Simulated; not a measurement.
Results of a calculation; reference values are marked as such.
Problem. Species: neutral lawrencium. Configuration: [Rn] 5f14 7s2 7p1. Code: a radial shooting solver on a logarithmic mesh with Libxc functionals. Model: scalar-relativistic Kohn-Sham, BLYP, spin-polarised, spherical densities, finite nucleus; open shells are filled with parallel spins first (spin-orbit coupling, left out, can overturn this in heavy ions); Fermi nuclear charge, rms radius 5.95 fm (estimated from 0.836 A^(1/3) + 0.57 fm). Some entries of the table are withheld. Estimate them.

orbital,occ.,eigenvalue (hartree),<r^2> (bohr^2)
1s up,1,-5650.637,0.0001869
1s down,1,-5650.636,0.0001869
2s up,1,-1105.738,0.002747
2s down,1,-1105.738,0.002747
2p up,3,-875.9208,0.002640
2p down,3,-875.9207,0.002640
3s up,1,-288.9209,0.01768
3s down,1,-288.9209,0.01768
3p up,3,-226.6972,0.01999
3p down,3,-226.6971,0.01999
3d up,5,-181.9226,0.01685
3d down,5,-181.9225,0.01685
4s up,1,-78.28364,0.07975
4s down,1,-78.28355,0.07975
4p up,3,-58.06189,0.09658
4p down,3,-58.06180,0.09658
4d up,5,-40.99787,0.1042
4d down,5,-40.99777,0.1042
4f up,7,-24.07672,0.09722
4f down,7,-24.07663,0.09722
5s up,1,-18.37193,0.3202
5s down,1,-18.37175,0.3202
5p up,3,-11.82225,0.4180
5p down,3,-11.82209,0.4180
5d up,5,-5.89254,0.5594
5d down,5,-5.89233,0.5594
6s up,1,-2.68292,1.538
6s down,1,-2.68218,1.538
6p up,3,-1.18175,(1)
6p down,3,-1.18102,(2)
5f up,7,-0.51661,1.200
5f down,7,-0.51615,1.199
7s up,1,(3),12.56
7s down,1,(4),12.33
7p up,1,-0.06921,(5)
7p down,0,-0.05725,(6)

Solution. 
(1) 6p up <r^2> (bohr^2): 2.559
(2) 6p down <r^2> (bohr^2): 2.557
(3) 7s up eigenvalue (hartree): -0.24077
(4) 7s down eigenvalue (hartree): -0.23181
(5) 7p up <r^2> (bohr^2): 31.40
(6) 7p down <r^2> (bohr^2): 33.18

Cost: the calculation behind this needed 0.5 s (wall time) on one thread (processor not recorded).
